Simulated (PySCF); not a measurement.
**Electron correlation in Cf⁶⁴⁺ (californium, charge +64)**

[Ar] 3d10 4s2 4p4, high-spin 3P determinant. Calculation: PySCF 2.14, in an even-tempered Gaussian basis (17 s from 10 bohr⁻², ratio 2.5; 11 p from 13 bohr⁻², ratio 2.5; 8 d from 23 bohr⁻², ratio 2.5; 4 f from 65 bohr⁻², ratio 2.7; 4 g from 97 bohr⁻², ratio 2.7); the non-relativistic Hamiltonian (point nucleus). Frozen: [Ne]; 24 electrons correlated; the 31 highest virtual orbitals of each spin left out.

MP2 pair energies summed by pair of shells (mhartree):

| pair | energy | share (%) |
| --- | --- | --- |
| 3d-3d | -405.12 | 33.8 |
| 3p-3d | -200.00 | 16.7 |
| 3d-4p | -127.34 | 10.6 |
| 4p-4p | -118.09 | 9.8 |
| 4s-4p | -100.52 | 8.4 |
| 3p-3p | -53.06 | 4.4 |
| 3d-4s | -46.96 | 3.9 |
| 3s-3d | -40.86 | 3.4 |
| 3p-4p | -36.98 | 3.1 |
| 3s-3p | -24.21 | 2.0 |
| 3p-4s | -18.22 | 1.5 |
| 4s-4s | -12.99 | 1.1 |
| 3s-4p | -7.85 | 0.7 |
| 3s-3s | -4.26 | 0.4 |
| 3s-4s | -3.61 | 0.3 |

Total MP2 correlation energy: -1200.1 mhartree.

At this charge a non-relativistic calculation is a model, useful for the Z dependence of the correlation energy.

Spin-orbit coupling is strong in this species, so the high-spin LS determinant is a model state.
